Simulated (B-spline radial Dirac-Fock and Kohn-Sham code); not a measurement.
**Subshell photoionisation cross sections of Bh⁺ against photon energy**

System: bohrium as Bh⁺, configuration [Rn] 5f14 6d4 7s2 (predicted ground configuration).

Calculated with a radial finite-basis atomic code, using independent-particle photoionisation in a Dirac-Hartree-Slater potential with a Latter tail, all multipoles, thresholds from Dirac-Fock ΔSCF. Values are in kb; a dash marks an energy below the computed threshold.

| hν (eV) | 5p3/2 | 5d5/2 | 6s | 6p1/2 | 6p3/2 |
| --- | --- | --- | --- | --- | --- |
| 108 | – | – | – | 1190 | 457 |
| 116 | – | – | – | 954 | 377 |
| 213 | – | – | 63.6 | 152 | 115 |
| 433 | 222 | 170 | 18.6 | 19.3 | 45.7 |
| 625 | 143 | 173 | 10.9 | 7.67 | 28.9 |
| 875 | 96.8 | 145 | 6.72 | 3.92 | 18.6 |
| 1050 | 77.2 | 124 | 5.17 | 2.95 | 14.4 |
| 1380 | 53.4 | 89.5 | 3.47 | 2.08 | 9.73 |
| 2090 | 28.9 | 47.7 | 1.86 | 1.31 | 5.11 |
| 2350 | 24.0 | 39.0 | 1.55 | 1.15 | 4.22 |
| 2720 | 18.8 | 29.8 | 1.23 | 0.974 | 3.31 |
| 4080 | 9.29 | 13.1 | 0.651 | 0.599 | 1.63 |
| 5880 | 4.74 | 5.71 | 0.354 | 0.364 | 0.825 |
| 33400 | 0.0967 | 0.0352 | 0.0148 | 0.0159 | 0.0167 |
| 42100 | 0.0527 | 0.0159 | 0.00920 | 0.00957 | 0.00913 |
| 55900 | 0.0245 | 0.00587 | 0.00506 | 0.00499 | 0.00424 |
| 60900 | 0.0193 | 0.00432 | 0.00421 | 0.00408 | 0.00335 |
| 95900 | 0.00533 | 0.000835 | 0.00155 | 0.00136 | 0.000924 |
| 146000 | 0.00156 | 0.000181 | 0.000596 | 0.000474 | 0.000271 |
| 147000 | 0.00153 | 0.000176 | 0.000587 | 0.000466 | 0.000266 |

At 147000 eV the multipoles beyond E1 give 41.1 % of 5p3/2, 64.4 % of 5d5/2, 13.0 % of 6s, 31.1 % of 6p1/2, 41.1 % of 6p3/2.

Run: 9.0 s of CPU time on 1 thread of Intel(R) Xeon(R) 6975P-C (shared host), peak memory 0.55 GiB.
